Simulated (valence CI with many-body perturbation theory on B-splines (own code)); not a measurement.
Results of a calculation; reference values are marked as such.
## Energy levels of Ds XCVII

Method: configuration interaction combined with many-body perturbation theory (CI+MBPT): four valence electrons over a frozen Dirac-Fock core [Ne], radial functions for each j: 11 s, 11 p, 10 d, 8 f, 5 g, 2 h, with the one-electron correlation potential Σ1, the two-electron term Σ2, the three-electron term Σ3, Breit, model QED; selected CI, second order for the rest, scaled by the run's own slope (own B-spline code, finite nucleus).

The last digits are not significant, and no measured levels were compared; by estimate large intervals hold to a few tenths of a per cent, small ones and those within an open d or f shell to about a per cent. Among the levels kept, up to 720 cm⁻¹ of a level comes from second order outside the variational space, and about a tenth of that is noise between levels of different J, which matters for small intervals.

Levels 1 to 45 of 179, with energies above the lowest level, (3s^2 3p1/2^2) J=0. "Leading %" is the weight of the configuration and term that name the level; weights of strongly mixed levels are sums over their largest components and can fall short. In the jj column 3d3/2^4 stands for four electrons in 3d with j = 3/2.

```csv
No.,Configuration,Term,J,E (× 10³ cm⁻¹),Leading %,g,Second component,Leading jj
1,3s2 3p2,3P,0,0.00,67,,33 % 3s2 3p2 1S,3s^2 3p1/2^2 (100 %)
2,3s2 3p2,3P,1,21688,100,1.472,,3s^2 3p1/2 3p3/2 (100 %)
3,3s2 3p2,1D,2,21790,66,1.131,34 % 3s2 3p2 3P,3s^2 3p1/2 3p3/2 (100 %)
4,3s 3p3,3P°,2,24313,48,1.451,23 % 3s 3p3 5S°,3s 3p1/2^2 3p3/2 (96 %)
5,3s 3p3,1P°,1,24588,22,1.023,20 % 3s 3p3 3D°,3s 3p1/2^2 3p3/2 (69 %)
6,3s2 3p 3d,3F°,2,24627,73,0.749,19 % 3s2 3p 3d 1D°,3s^2 3p1/2 3d3/2 (97 %)
7,3s2 3p 3d,3D°,1,25375,35,0.907,22 % 3s2 3p 3d 1P°,3s^2 3p1/2 3d3/2 (69 %)
8,3s 3p2 3d,3D,1,27327,49,0.460,33 % 3s 3p2 3d 5F,3s 3p1/2^2 3d3/2 (100 %)
9,3s 3p2 3d,3D,2,27437,30,1.074,16 % 3s 3p2 3d 3F,3s 3p1/2^2 3d3/2 (100 %)
10,3s2 3p 3d,3P°,2,28953,48,1.262,35 % 3s2 3p 3d 3D°,3s^2 3p1/2 3d5/2 (100 %)
11,3s2 3p 3d,3F°,3,28992,46,1.078,32 % 3s2 3p 3d 1F°,3s^2 3p1/2 3d5/2 (100 %)
12,3s 3p2 3d,3D,3,31590,40,1.306,16 % 3s 3p2 3d 5D,3s 3p1/2^2 3d5/2 (100 %)
13,3s 3p2 3d,3D,2,31799,27,1.030,23 % 3s 3p2 3d 3F,3s 3p1/2^2 3d5/2 (100 %)
14,3s2 3p2,3P,2,43618,66,1.299,33 % 3s2 3p2 1D,3s^2 3p3/2^2 (99 %)
15,3s2 3p2,1S,0,43890,66,,32 % 3s2 3p2 3P,3s^2 3p3/2^2 (99 %)
16,3s 3p3,3D°,2,45833,50,1.489,43 % 3s 3p3 5S°,3s 3p1/2 3p3/2^2 (94 %)
17,3s 3p3,3D°,3,46101,95,1.286,,3s 3p1/2 3p3/2^2 (95 %)
18,3s 3p3,3P°,0,46192,76,,23 % 3s2 3p 3d 3P°,3s 3p1/2 3p3/2^2 (76 %)
19,3s 3p3,1D°,2,46352,45,1.104,20 % 3s2 3p 3d 3D°,3s 3p1/2 3p3/2^2 (59 %)
20,3s 3p3,3P°,1,46402,22,1.214,19 % 3s2 3p 3d 3P°,3s 3p1/2 3p3/2^2 (66 %)
21,3s 3p3,3P°,1,46621,36,1.298,25 % 3s 3p3 3S°,3s 3p1/2 3p3/2^2 (99 %)
22,3s2 3p 3d,3F°,3,46855,49,1.049,38 % 3s2 3p 3d 1F°,3s^2 3p3/2 3d3/2 (95 %)
23,3s2 3p 3d,3P°,0,47031,76,,24 % 3s 3p3 3P°,3s^2 3p3/2 3d3/2 (76 %)
24,3s2 3p 3d,3P°,1,47035,35,1.125,26 % 3s2 3p 3d 3D°,3s^2 3p3/2 3d3/2 (66 %)
25,3s 3p3,1D°,2,47059,32,1.034,29 % 3s2 3p 3d 3D°,3s^2 3p3/2 3d3/2 (53 %)
26,3s 3p2 3d,5F,2,48632,36,1.062,16 % 3s 3p2 3d 3F,3s 3p1/2 3p3/2 3d3/2 (89 %)
27,3s 3p2 3d,5D,0,48697,77,,14 % 3s 3p2 3d 3P,3s 3p1/2 3p3/2 3d3/2 (97 %)
28,3s 3p2 3d,5D,1,48722,47,1.067,24 % 3s 3p2 3d 5F,3s 3p1/2 3p3/2 3d3/2 (100 %)
29,3s 3p2 3d,5F,3,48799,38,1.086,36 % 3s 3p2 3d 3F,3s 3p1/2 3p3/2 3d3/2 (100 %)
30,3s 3p2 3d,3G,4,49033,34,1.106,23 % 3s 3p2 3d 1G,3s 3p1/2 3p3/2 3d3/2 (99 %)
31,3p4,3P,2,49065,32,1.249,16 % 3p4 1D,3s 3p1/2 3p3/2 3d3/2 (50 %)
32,3s 3p2 3d,3F,2,49195,48,0.896,12 % 3s2 3d2 3F,3s 3p1/2 3p3/2 3d3/2 (82 %)
33,3p4,1S,0,49283,35,,18 % 3p4 3P,3p1/2^2 3p3/2^2 (53 %)
34,3s 3p2 3d,1F,3,49342,27,1.053,23 % 3s 3p2 3d 3G,3s 3p1/2 3p3/2 3d3/2 (100 %)
35,3s 3p2 3d,3D,1,49422,26,1.103,14 % 3s 3p2 3d 3P,3s 3p1/2 3p3/2 3d3/2 (100 %)
36,3s 3p2 3d,3F,3,49443,26,1.083,23 % 3s 3p2 3d 3G,3s 3p1/2 3p3/2 3d3/2 (100 %)
37,3s 3p2 3d,3D,1,49461,36,1.250,22 % 3s 3p2 3d 5P,3s 3p1/2 3p3/2 3d3/2 (100 %)
38,3s 3p2 3d,3D,2,49540,16,1.208,12 % 3p4 3P,3s 3p1/2 3p3/2 3d3/2 (81 %)
39,3s2 3d2,3F,2,49807,22,0.984,19 % 3s 3p2 3d 3F,3s 3p1/2 3p3/2 3d3/2 (48 %)
40,3s 3p2 3d,3D,1,49877,34,0.995,28 % 3s 3p2 3d 1P,3s 3p1/2 3p3/2 3d3/2 (100 %)
41,3s2 3d2,3P,0,49928,24,,24 % 3p4 1S,3s^2 3d3/2^2 (38 %)
42,3s2 3d2,3F,2,50337,32,0.889,16 % 3s 3p2 3d 3F,3s 3p1/2 3p3/2 3d3/2 (48 %)
43,3s2 3p 3d,3F°,4,50580,99,1.219,,3s^2 3p3/2 3d5/2 (99 %)
44,3s2 3d2,3P,0,50677,34,,32 % 3s 3p2 3d 3P,3s^2 3d3/2^2 (54 %)
45,3s2 3p 3d,1D°,2,50729,45,1.188,42 % 3s2 3p 3d 3P°,3s^2 3p3/2 3d5/2 (99 %)
```

The ionisation energy to 3s2 3p 2P°_1/2 of the next ion comes out as 18379 eV (NIST: 18400 ± 400 eV (theoretical)). All 179 levels together are meant to be complete up to 77105 × 10³ cm⁻¹.

Cost: the run behind this needed 84 s of wall time on one thread of Intel Xeon 6975P-C (Granite Rapids). The host was shared, so the time is rough.
